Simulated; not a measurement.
`[CH3][Zn][Te][GeH2][F]` + H₂ → `[CH3][Zn][TeH]` + `[F][GeH3]`  (hydrogenolysis of a Te–Ge bond)

Calculated with an electronic-structure code (gas phase, PBE0-D4/def2-TZVP geometries, no zero-point term in ΔE). CBS: MP2 limit from def2 TZ/QZ plus the TZ coupled-cluster correction, frozen cores. This one scheme is used for every species. DFT in def2-TZVPP. HSE06 is defined as in plane-wave codes. def2 core potentials past Kr. For Ge, Te outer-core shells are correlated without core-valence functions, which leaves a few kJ/mol of doubt a bond. Scalar relativity is left out up to krypton. Each species was taken in one conformer, which may not be the lowest.

`[CH3][Zn][Te][GeH2][F]`:

Z-matrix (Å, degrees):
```
C
Zn 1 1.945
H 1 1.092 2 109.2
H 1 1.091 2 111.0 3 120.1
H 1 1.092 2 110.5 3 -119.5
Te 2 2.541 1 168.7 3 -166.6
Ge 6 2.513 2 78.6 1 179.8
F 7 1.788 6 100.4 2 -0.0
H 7 1.537 6 116.8 2 -111.7
H 7 1.537 6 116.8 2 111.7
```

H₂:

Cartesian coordinates in Å:
```
H 0.114 0.330 0.131
H -0.114 -0.330 -0.131
```

`[CH3][Zn][TeH]`:

```xyz
7

C     0.783   -0.741    0.888
Zn   -0.243    0.046   -0.563
Te   -1.560    1.052   -2.425
H     1.839   -0.805    0.620
H     0.691   -0.130    1.789
H     0.419   -1.745    1.114
H    -1.929    2.322   -1.422
```

`[F][GeH3]`:

Cartesian coordinates in Å:
```
F -0.766 0.970 1.095
Ge 0.042 -0.053 -0.060
H -0.020 0.683 -1.403
H 1.478 -0.224 0.449
H -0.734 -1.376 -0.080
```

```
        level  ΔE (kJ/mol)  difference from CCSD(T)/CBS
       B97M-V         56.2                        -16.6
   r2SCANh-D4         74.0                          1.2
 CAM-B3LYP-D4         58.8                        -14.0
      ωB97X-V         64.8                         -8.0
         BLYP         50.8                        -22.0
      r2SCANh         71.5                         -1.3
        HSE06         62.8                        -10.0
    CAM-B3LYP         50.0                        -22.8
      LC-ωPBE         55.5                        -17.3
MP2/CBS(def2)         84.4                         11.6
  CCSD(T)/CBS         72.8                            0
```

Largest T1 diagnostic among the species: 0.013.

At CCSD(T), def2-SVP lies −5.5 kJ/mol from the extrapolated value and def2-TZVPP −7.9 kJ/mol. Leaving LDA and LC-ωPBE aside and taking each functional with its dispersion term where it has one, the values, not all of them listed here, spread over 18.4 kJ/mol, from B97M-V to r2SCAN-D4. LDA lies +4.9 kJ/mol from PBE without D4. In def2-TZVPP, CCSD(T) changes the Hartree–Fock value by +23.7 kJ/mol (the triples alone add +6.6 kJ/mol) and MP2 changes it by +35.3 kJ/mol.

CCSD(T)/CBS has its own doubt, a few kJ/mol and more with outer-core shells, so smaller differences from it don't rank the levels.

Wall times of runs on species here (2 to 10 atoms): CCSD(T)/def2-SVP single point (2 runs), 0.1 to 1.4 s each on 2 threads; CAM-B3LYP-D4/def2-TZVPP single point (4 runs), 0.1 to 3.2 s each on 2 to 4 threads, plus one NVIDIA H100 GPU for one of the runs; B3LYP-D4/def2-TZVPP single point (4 runs), 0.1 to 2.8 s each on 2 to 4 threads, plus one NVIDIA H100 GPU for one of the runs; wB97X-V/def2-TZVPP single point (4 runs), 0.15 to 5.5 s each on 2 to 4 threads, plus one NVIDIA H100 GPU for one of the runs; CCSD(T)/def2-TZVPP single point (2 runs), 0.1 to 15 s each on 2 threads; PBE0-D4/def2-TZVP vibrational analysis (4 runs), 0.15 to 82 s each on 2 to 4 threads, plus one NVIDIA H100 GPU for one of the runs. They ran on AMD EPYC 7R13 or Arm Neoverse V2 (where recorded). Some hosts and some GPUs were shared, and the program was a development build.
